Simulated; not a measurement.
The numbers below are computed, except where a source is named.
Ac LXVI, configuration [Ar] 3d5 5s1 (not the ground configuration). Level of theory: scalar-relativistic Kohn-Sham, r2SCAN, spin-polarised, spherical densities, finite nucleus; open shells are filled with parallel spins first (spin-orbit coupling, left out, can overturn this in heavy ions); meta-GGA in the generalised Kohn-Sham scheme; Fermi nuclear charge, rms radius 5.6697 fm (a radial shooting solver on a logarithmic mesh with Libxc functionals).

Unscreened Slater integrals over Kohn-Sham orbitals (eV). They are taken over the spin-up orbitals.

F0(5s,5s): 51.610
F0(5s,3d): 69.546
G2(5s,3d): 3.8663
F0(5s,3p): 68.644
G1(5s,3p): 3.8517
F0(5s,3s): 68.711
G0(5s,3s): 2.8606
F0(3d,3d): 182.19
F2(3d,3d): 94.171
F4(3d,3d): 60.922
F0(3d,3p): 169.58
F2(3d,3p): 81.380
G1(3d,3p): 86.745
G3(3d,3p): 58.156
F0(3d,3s): 170.55
G2(3d,3s): 70.061
F0(3p,3p): 162.47
F2(3p,3p): 80.931
F0(3p,3s): 162.94
G1(3p,3s): 106.17
F0(3s,3s): 163.79

Derived for the open shells (J is the average intra-shell exchange parameter used in DFT+U). 3d: Racah B = F2/49 - 5 F4/441 = 1.231 eV, C = 35 F4/441 = 4.835 eV, C/B = 3.93, F4/F2 = 0.647, J = (F2 + F4)/14 = 11.08 eV.

Run time: the run behind this needed 0.12 s of wall time on one thread (processor not recorded).
